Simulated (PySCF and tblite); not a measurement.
Values are calculated unless marked as measured or tabulated.
C₈H₁₁N, numbered as in [CH3:1][NH:2][CH2:3][c:4]1[cH:5][cH:6][cH:7][cH:8][cH:9]1.

The ensemble was built from 90 distance-geometry starts (ETKDG and KDG, MMFF94s, GFN2-xTB) and rests on PBE0-D3(BJ)/def2-SVP geometries. Weights use PBE0-D3(BJ)/def2-SVPD (IEF-PCM, chloroform) energies plus GFN2-xTB zero-point and thermal terms (modes under about 100 cm⁻¹ blended into free rotors). Symmetry numbers and mirror images are counted. Conformers within 3 kcal/mol (GFN2-xTB free energy) were kept, 8 at most. Codes: tblite and PySCF.

Torsions listed: C1–N2–C3–C4, N2–C3–C4–C5. Of a mirror pair one member is shown.

```json
{"conformer": "1", "shape": "-177°, -147°", "symmetry": "C1 (pair)", "E(GFN2) kcal/mol": "0.97"}
{"conformer": "2", "shape": "62°, -97°", "symmetry": "C1 (pair)", "E(GFN2) kcal/mol": "0.00"}
{"conformer": "3", "shape": "-74°, 148°", "symmetry": "C1 (pair)", "E(GFN2) kcal/mol": "1.07"}
```

Problem. Which of these conformers is the most populated at 298.15 K, and with what share?

Solution. Conformer 3, about 47 %. The lead over the next is within the error of the method.

Problem. Give the DFT energies and free energies relative to the lowest, and all weights.

Solution. 
| conformer | shape | E(DFT) kcal/mol | G(298.15 K) kcal/mol | weight % |
| --- | --- | --- | --- | --- |
| 1 | -177°, -147° | 0.44 | 0.21 | 33.1 |
| 2 | 62°, -97° | 0.29 | 0.52 | 19.7 |
| 3 | -74°, 148° | 0.00 | 0.00 | 47.2 |

Problem. How does its share change from 150 K to 400 K?

Solution. From 63 % to 43 %; the mixing entropy goes from 3.16 to 3.49 cal/(mol K).

The run behind this (20 atoms in its input) took 5.9 min of wall time on one thread of Arm Neoverse V1. The host was shared with other jobs.
